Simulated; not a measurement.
All-electron atom: Ac in [Rn] 6d1 7s2. Calculated with a radial shooting solver on a logarithmic mesh with Libxc functionals: scalar-relativistic Kohn-Sham, BLYP, spin-polarised, spherical densities, point nucleus; open shells are filled with parallel spins first (spin-orbit coupling, left out, can overturn this in heavy ions).

Normalised radial functions P(r) = r R(r), r in bohr:

| r | 7s up | 7s down | 6d down |
|---|---|---|---|
| 0.001743 | 0.0274 | 0.0267 | 0.0000 |
| 0.002817 | 0.0347 | 0.0339 | 0.0001 |
| 0.004552 | 0.0402 | 0.0392 | 0.0003 |
| 0.007415 | 0.0384 | 0.0375 | 0.0010 |
| 0.01198 | 0.0215 | 0.0210 | 0.0034 |
| 0.01937 | -0.0153 | -0.0149 | 0.0108 |
| 0.03155 | -0.0561 | -0.0547 | 0.0310 |
| 0.05099 | -0.0451 | -0.0439 | 0.0702 |
| 0.0824 | 0.0466 | 0.0454 | 0.1083 |
| 0.1342 | 0.0716 | 0.0698 | 0.0592 |
| 0.2169 | -0.0889 | -0.0867 | -0.1059 |
| 0.3506 | -0.0405 | -0.0394 | -0.1170 |
| 0.5711 | 0.1758 | 0.1714 | 0.1673 |
| 0.9229 | -0.1119 | -0.1093 | 0.1892 |
| 1.492 | -0.2286 | -0.2222 | -0.2470 |
| 2.43 | 0.2994 | 0.2937 | -0.5554 |
| 3.927 | 0.5545 | 0.5477 | -0.4629 |
| 6.346 | 0.2875 | 0.2973 | -0.2203 |
| 10.34 | 0.0469 | 0.0528 | -0.0513 |

7s up: eigenvalue -3.899 eV, 6 radial nodes at r = 0.0163, 0.0665, 0.171, 0.377, 0.812, 1.90 bohr, <r> = 4.31 bohr, 90 % of the charge inside 6.30 bohr. 7s down: eigenvalue -3.629 eV, 6 radial nodes at r = 0.0163, 0.0665, 0.171, 0.377, 0.812, 1.90 bohr, <r> = 4.39 bohr, 90 % of the charge inside 6.44 bohr. 6d down (empty): eigenvalue -1.882 eV, 3 radial nodes at r = 0.162, 0.439, 1.17 bohr, <r> = 3.63 bohr, 90 % of the charge inside 5.80 bohr.

Time and hardware: the run behind this took 0.34 s on one thread (processor not recorded).
